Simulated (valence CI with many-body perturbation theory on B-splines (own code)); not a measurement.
# E1 transitions of Fm LXVIII

Calculated by relativistic CI+MBPT: five valence electrons over a frozen Dirac-Fock core [Ar] 3d10, a basis of 9 s, 9 p, 8 d, 6 f, 3 g, 1 h functions for each j, with the one-electron correlation potential Σ1 (screened to all orders), the two-electron term Σ2, the three-electron term Σ3, Breit, model QED; selected single and double excitations, second order for the rest (own B-spline code, finite nucleus).

No measured spectrum was set against this ion. As an estimate, large intervals hold to a few tenths of a per cent, small ones and those within an open d or f shell to about a per cent. Among the levels kept, up to 540 cm⁻¹ of a level comes from second order outside the variational space, and about a tenth of that is noise between levels of different J, which matters for small intervals.

Lines 151 to 200 of 221 in falling wavelength, among levels below 83.102 Ry, chosen from the strongest by gf and those to the six lowest levels. Wavelengths and rates use the calculated energies. Electric multipoles are in the length gauge, E1 and E2 with the static RPA response of the core. Weak lines are less certain than strong ones. Lines between different terms over intervals too small for the method are left out, as are lines whose strength nearly cancels. Where a level lies close to another of its J and parity, the split of strength between their lines is uncertain. The highest levels of a list are the least certain.

Levels are named by their leading jj configuration (3d3/2^4 stands for four electrons in 3d with j = 3/2), which in mixed levels can hold well under half, so a name can repeat and another be missing. Letters in brackets count levels of one name in rising energy.

| λ vac (nm) | Upper | Lower | A (s⁻¹) | S (a.u.) with core polarisation | S without |
| --- | --- | --- | --- | --- | --- |
| 3.229 | (4s^2 4p1/2 4p3/2 4f5/2) J=5/2 [b] | (4s^2 4p1/2 4p3/2 4d3/2) J=3/2 [a] | 2.09e+11 | 2.08e-02 | 2.17e-02 |
| 3.216 | (4s^2 4p1/2 4p3/2 4f5/2) J=5/2 [b] | (4s^2 4p1/2 4p3/2 4d3/2) J=5/2 [a] | 1.26e+11 | 1.24e-02 | 1.29e-02 |
| 3.211 | (4s 4p1/2^2 4p3/2 4d5/2) J=3/2 [b] | (4s 4p1/2^2 4p3/2^2) J=5/2 | 5.41e+10 | 3.54e-03 | 3.69e-03 |
| 3.189 | (4s^2 4p1/2 4p3/2 4f5/2) J=9/2 | (4s^2 4p1/2 4p3/2 4d3/2) J=7/2 | 1.92e+12 | 3.07e-01 | 3.20e-01 |
| 3.180 | (4s^2 4p1/2 4p3/2 4f5/2) J=5/2 [c] | (4s^2 4p1/2 4p3/2 4d3/2) J=7/2 | 2.64e+10 | 2.51e-03 | 2.62e-03 |
| 3.180 | (4s 4p1/2^2 4p3/2 4d5/2) J=5/2 [b] | (4s 4p1/2^2 4p3/2^2) J=5/2 | 8.16e+10 | 7.77e-03 | 8.11e-03 |
| 3.152 | (4s^2 4p1/2 4d3/2 4d5/2) J=3/2 [b] | (4s^2 4p1/2 4p3/2 4d3/2) J=3/2 [a] | 5.17e+10 | 3.20e-03 | 3.33e-03 |
| 3.112 | (4s^2 4p1/2 4p3/2 4f5/2) J=5/2 [c] | (4s^2 4p1/2 4p3/2 4d3/2) J=5/2 [a] | 1.06e+11 | 9.45e-03 | 9.85e-03 |
| 2.878 | (4s^2 4p1/2 4p3/2 4f5/2) J=5/2 [a] | (4s 4p1/2^2 4p3/2^2) J=3/2 | 5.27e+10 | 3.72e-03 | 3.88e-03 |
| 2.774 | (4s^2 4p1/2 4p3/2 4f5/2) J=5/2 [c] | (4s 4p1/2^2 4p3/2^2) J=3/2 | 5.53e+10 | 3.50e-03 | 3.65e-03 |
| 2.274 | (4s 4p1/2^2 4p3/2 4d3/2) J=5/2 [a] | (4s^2 4p1/2^2 4d5/2) J=5/2 | 8.63e+08 | 3.01e-05 | 3.13e-05 |
| 2.271 | (4s 4p1/2^2 4p3/2 4d3/2) J=3/2 [a] | (4s^2 4p1/2^2 4d5/2) J=5/2 | 8.16e+07 | 1.89e-06 | 1.97e-06 |
| 2.240 | (4s 4p1/2^2 4p3/2 4d3/2) J=7/2 | (4s^2 4p1/2^2 4d5/2) J=5/2 | 6.32e+10 | 2.80e-03 | 2.93e-03 |
| 2.184 | (4s 4p1/2^2 4p3/2 4d3/2) J=3/2 [b] | (4s^2 4p1/2^2 4d5/2) J=5/2 | 8.94e+09 | 1.84e-04 | 1.92e-04 |
| 2.155 | (4s 4p1/2^2 4p3/2 4d3/2) J=5/2 [b] | (4s^2 4p1/2^2 4d5/2) J=5/2 | 6.61e+09 | 1.96e-04 | 2.06e-04 |
| 1.986 | (4s^2 4p3/2^3) J=3/2 | (4s^2 4p1/2^2 4d5/2) J=5/2 | 4.12e+08 | 6.37e-06 | 6.66e-06 |
| 1.972 | (4s^2 4p1/2 4d3/2^2) J=5/2 | (4s^2 4p1/2^2 4d5/2) J=5/2 | 3.42e+07 | 7.77e-07 | 8.13e-07 |
| 1.897 | (4s 4p1/2^2 4p3/2 4d3/2) J=5/2 [a] | (4s^2 4p1/2^2 4d3/2) J=3/2 | 3.20e+10 | 6.47e-04 | 6.77e-04 |
| 1.895 | (4s 4p1/2^2 4p3/2 4d3/2) J=3/2 [a] | (4s^2 4p1/2^2 4d3/2) J=3/2 | 2.38e+11 | 3.19e-03 | 3.34e-03 |
| 1.894 | (4s 4p1/2^2 4p3/2 4d5/2) J=5/2 [a] | (4s^2 4p1/2^2 4d5/2) J=5/2 | 1.02e+12 | 2.04e-02 | 2.14e-02 |
| 1.893 | (4s 4p1/2^2 4p3/2 4d3/2) J=1/2 [a] | (4s^2 4p1/2^2 4d3/2) J=3/2 | 8.18e+09 | 5.48e-05 | 5.74e-05 |
| 1.888 | (4s 4p1/2^2 4p3/2^2) J=5/2 | (4s^2 4p1/2^2 4p3/2) J=3/2 | 1.52e+12 | 3.02e-02 | 3.16e-02 |
| 1.873 | (4s 4p1/2^2 4p3/2 4d5/2) J=7/2 [a] | (4s^2 4p1/2^2 4d5/2) J=5/2 | 3.07e+11 | 7.96e-03 | 8.32e-03 |
| 1.873 | (4s^2 4p1/2 4d3/2^2) J=3/2 | (4s^2 4p1/2^2 4d5/2) J=5/2 | 3.71e+11 | 4.81e-03 | 5.03e-03 |
| 1.862 | (4s 4p1/2^2 4p3/2 4d5/2) J=3/2 [a] | (4s^2 4p1/2^2 4d5/2) J=5/2 | 3.04e+11 | 3.87e-03 | 4.04e-03 |
| 1.845 | (4s 4p1/2^2 4p3/2 4d5/2) J=7/2 [b] | (4s^2 4p1/2^2 4d5/2) J=5/2 | 4.78e+12 | 1.19e-01 | 1.24e-01 |
| 1.834 | (4s 4p1/2^2 4p3/2 4d3/2) J=3/2 [b] | (4s^2 4p1/2^2 4d3/2) J=3/2 | 3.73e+12 | 4.54e-02 | 4.75e-02 |
| 1.822 | (4s 4p1/2^2 4p3/2^2) J=1/2 | (4s^2 4p1/2^2 4p3/2) J=3/2 | 3.77e+12 | 2.26e-02 | 2.36e-02 |
| 1.817 | (4s 4p1/2^2 4p3/2^2) J=3/2 | (4s^2 4p1/2^2 4p3/2) J=3/2 | 7.00e+12 | 8.29e-02 | 8.67e-02 |
| 1.814 | (4s 4p1/2^2 4p3/2 4d5/2) J=3/2 [b] | (4s^2 4p1/2^2 4d5/2) J=5/2 | 4.46e+12 | 5.25e-02 | 5.49e-02 |
| 1.813 | (4s 4p1/2^2 4p3/2 4d3/2) J=5/2 [b] | (4s^2 4p1/2^2 4d3/2) J=3/2 | 7.73e+12 | 1.37e-01 | 1.43e-01 |
| 1.811 | (4s 4p1/2^2 4p3/2 4d3/2) J=1/2 [b] | (4s^2 4p1/2^2 4d3/2) J=3/2 | 6.20e+12 | 3.63e-02 | 3.80e-02 |
| 1.804 | (4s 4p1/2^2 4p3/2 4d5/2) J=5/2 [b] | (4s^2 4p1/2^2 4d5/2) J=5/2 | 3.89e+12 | 6.76e-02 | 7.07e-02 |
| 1.703 | (4s^2 4p1/2 4d3/2 4d5/2) J=7/2 | (4s^2 4p1/2^2 4d5/2) J=5/2 | 2.04e+07 | 3.98e-07 | 4.01e-07 |
| 1.697 | (4s^2 4p1/2 4d3/2 4d5/2) J=5/2 | (4s^2 4p1/2^2 4d5/2) J=5/2 | 3.44e+11 | 4.98e-03 | 5.22e-03 |
| 1.697 | (4s^2 4p1/2 4p3/2 4d3/2) J=5/2 [a] | (4s^2 4p1/2^2 4p3/2) J=3/2 | 8.04e+09 | 1.16e-04 | 1.22e-04 |
| 1.693 | (4s^2 4p1/2 4p3/2 4d3/2) J=3/2 [a] | (4s^2 4p1/2^2 4p3/2) J=3/2 | 6.67e+11 | 6.39e-03 | 6.70e-03 |
| 1.693 | (4s^2 4p1/2 4p3/2 4d3/2) J=1/2 [a] | (4s^2 4p1/2^2 4p3/2) J=3/2 | 2.74e+09 | 1.31e-05 | 1.39e-05 |
| 1.692 | (4s^2 4p3/2^3) J=3/2 | (4s^2 4p1/2^2 4d3/2) J=3/2 | 1.98e+09 | 1.89e-05 | 1.98e-05 |
| 1.686 | (4s^2 4p1/2 4d3/2 4d5/2) J=3/2 [a] | (4s^2 4p1/2^2 4d5/2) J=5/2 | 1.35e+11 | 1.28e-03 | 1.34e-03 |
| 1.682 | (4s^2 4p1/2 4d3/2^2) J=5/2 | (4s^2 4p1/2^2 4d3/2) J=3/2 | 5.64e+12 | 7.96e-02 | 8.34e-02 |
| 1.645 | (4s^2 4p1/2 4p3/2 4f5/2) J=7/2 [a] | (4s^2 4p1/2^2 4d5/2) J=5/2 | 5.21e+12 | 9.16e-02 | 9.59e-02 |
| 1.645 | (4s^2 4p1/2 4p3/2 4f5/2) J=5/2 [a] | (4s^2 4p1/2^2 4d5/2) J=5/2 | 1.07e+12 | 1.41e-02 | 1.48e-02 |
| 1.643 | (4s^2 4p1/2 4p3/2 4f5/2) J=7/2 [b] | (4s^2 4p1/2^2 4d5/2) J=5/2 | 5.23e+12 | 9.15e-02 | 9.59e-02 |
| 1.639 | (4s^2 4p1/2 4p3/2 4f5/2) J=3/2 | (4s^2 4p1/2^2 4d5/2) J=5/2 | 2.57e+11 | 2.24e-03 | 2.34e-03 |
| 1.638 | (4s^2 4p1/2 4p3/2 4f5/2) J=5/2 [b] | (4s^2 4p1/2^2 4d5/2) J=5/2 | 9.03e+12 | 1.17e-01 | 1.23e-01 |
| 1.627 | (4s^2 4p1/2 4p3/2 4d3/2) J=5/2 [b] | (4s^2 4p1/2^2 4p3/2) J=3/2 | 1.44e+13 | 1.84e-01 | 1.93e-01 |
| 1.625 | (4s 4p1/2^2 4p3/2 4d5/2) J=5/2 [a] | (4s^2 4p1/2^2 4d3/2) J=3/2 | 5.96e+07 | 7.58e-07 | 8.00e-07 |
| 1.620 | (4s^2 4p1/2 4d3/2^2) J=1/2 | (4s^2 4p1/2^2 4d3/2) J=3/2 | 1.36e+13 | 5.73e-02 | 6.00e-02 |
| 1.619 | (4s^2 4p1/2 4p3/2 4d3/2) J=3/2 [b] | (4s^2 4p1/2^2 4p3/2) J=3/2 | 2.09e+13 | 1.75e-01 | 1.84e-01 |

The calculation behind this took 3.4 min on one thread of Arm Neoverse V2. The host was shared with other jobs.
